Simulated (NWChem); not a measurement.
|  | SMILES | formula | geometry optimised at |
|---|---|---|---|
| A | [SiH3]/C=C\Cl | C2H5ClSi | PBE0/def2-SVP |
| B | N[Si]Cl | SiNH2Cl, singlet | PBE0/def2-SVP |
| C | F[C@@H]1C[C@@]1(F)Cl | C3H3ClF2 | PBE0/def2-SVP |
| D | [OH][W](=[NH])([F])=[NH] | WN2H3OF | PBE0/def2-SVP |

Rank by dipole moment, lowest first, as NWChem gives it at MPW1K/def2-SVP; def2 core potentials past Kr. Flexible species stand in one conformer each, which need not be the lowest.

A (1.43 D), C (2.27 D), B (2.91 D), D (3.47 D)
